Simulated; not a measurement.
Reactions of C2H10SiSn (`[CH3][SnH]([CH3])[SiH3]`).

Gas-phase electronic energies from the program, PBE0-D4/def2-TZVP geometries. CCSD(T)/CBS is the MP2 limit (def2-TZVPP, def2-QZVPP) plus CCSD(T) − MP2 in def2-TZVPP, frozen cores. This one scheme is used for every species. No spin–orbit coupling; open shells (•) take unrestricted orbitals. def2 core potentials past Kr. For Sn outer-core shells are correlated without core-valence functions, which leaves a few kJ/mol of doubt a bond. Scalar relativity is left out up to krypton. One conformer a species, not always the lowest. Close contacts that the SMILES don't draw, and that count in the energies: Cl···B 2.28 Å in `B[SiH2][SiH2]Cl`.

Task: Order these by ΔE at CCSD(T)/CBS, lowest first. (Estimate.)
A. `[CH3][SnH]([CH3])[SiH3]` + `B[SiH2][SiH2]Cl` → `[CH3][SnH2][SiH3]` + `CB[SiH2][SiH2]Cl`
B. `[CH3][SnH]([CH3])[SiH3]` → `[CH3]`• + `[CH3][SnH][SiH3]`•
C. `[CH3][SnH]([CH3])[SiH3]` + `[SH][Zn][Cl]` → `C[S][Zn][Cl]` + `[CH3][SnH2][SiH3]`
D. `[CH3][SnH]([CH3])[SiH3]` + `[AlH3]` → `[CH3][SnH]([AlH2])[SiH3]` + CH₄
E. `[CH3][SnH]([CH3])[SiH3]` → `C[SiH](C)[SnH3]`
F. `[CH3][SnH]([CH3])[SiH3]` + `[OH][Al]([Cl])[Cl]` → `C[O][Al]([Cl])[Cl]` + `[CH3][SnH2][SiH3]`

Result: D (-69.6 kJ/mol), A (-32.8 kJ/mol), E (-22.8 kJ/mol), C (+55.1 kJ/mol), F (+90.3 kJ/mol), B (+308.3 kJ/mol).

Largest T1 diagnostic: 0.014, for `[CH3][SnH][SiH3]`•.

Wall-clock times of runs on species here (4 to 14 atoms): PBE0-D4/def2-TZVPP single point (14 runs), 0.25 to 6.5 s each on 2 to 4 threads, plus one NVIDIA H100 GPU for 2 of the runs; PBE0-D4/def2-TZVP vibrational analysis (11 runs), 1.7 s to 3.9 min each on 2 to 4 threads. They ran on various AMD EPYC, Arm Neoverse and Intel Xeon processors (where recorded). Some hosts and some GPUs were shared, so the times are rough. The program was a development build.
